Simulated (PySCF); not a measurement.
# Identify the compound

An unknown has the formula C5H6F3P. Its calculated NMR data are:

1H NMR (400 MHz, computed): δ 3.02 (m, 2H), 2.12 (m, 4H).

13C{1H} NMR (computed): δ 168.0 (C), 140.8 (C), 30.5 (CH2), 21.6 (CH2, 2C).

Theory: GFN2-xTB geometry, NMR shieldings at PBE0/pcSseg-1/GIAO, in PySCF 2.14 (non-relativistic, no solvent model, one computed conformer, fast rotation and ring inversion assumed for equivalent nuclei).

Scale: 1H and 13C vs TMS (reference shieldings calculated alike).

Which of these isomers gave the spectra?
A. FC(F)(F)P1CC=CC1
B. C=C(C)/P=C\C(F)(F)F
C. CC1=C(C(F)(F)F)P1C
D. C=C(C)PC(F)=C(F)F
E. CC#CP(C)C(F)(F)F
F. FC(F)=C(F)P1CCC1

## Answers

F. 

- 4 carbon signals for 5 carbons: some carbons are equivalent by symmetry or fast rotation.
- Carbon types of the structure: 2 × C, 3 × CH2, which accounts for all hydrogens.
- δC 168.0, 140.8: fully substituted alkene carbon.
- δC 30.5: sp3 CH2 in a ring; aliphatic region, no heteroatom directly attached.
- δC 21.6: sp3 CH2 bonded to P.
- δH 3.02: hydrogen on an sp3 CH2 in a ring.
- δH 2.12: hydrogen on an sp3 CH2 bonded to P.

The others: C=C(C)/P=C\C(F)(F)F would give 5 carbon signals, not 4; C=C(C)PC(F)=C(F)F would give 5 carbon signals, not 4; CC#CP(C)C(F)(F)F would give 5 carbon signals, not 4; FC(F)(F)P1CC=CC1 would give 3 carbon signals, not 4; CC1=C(C(F)(F)F)P1C would give 5 carbon signals, not 4.

Splittings by 19F and 31P in the carbon and heteronuclear signals aren't shown, as no couplings were computed. Shifts are as computed. Against solution values, carbons near 30 ppm lie about +3 ppm off and those near 130 ppm about +5 ppm. Of 1211 compounds with measured shifts, 218 miss one by over three times the rms of a fit or turn the order of signals round; such compounds aren't used in these exercises. Multiplicities follow the n + 1 count of equivalent neighbours, as no J values were calculated; m marks all less simple cases, F and P coupling included.

Run times: 6 timed runs behind this (PBE0/pcSseg-1 NMR shielding; inputs of 15 atoms) took 30 s to 1.9 min of wall time each (median 37 s), on one thread of Arm Neoverse V1 or Arm Neoverse V2 (where recorded). Some hosts were shared with other jobs.
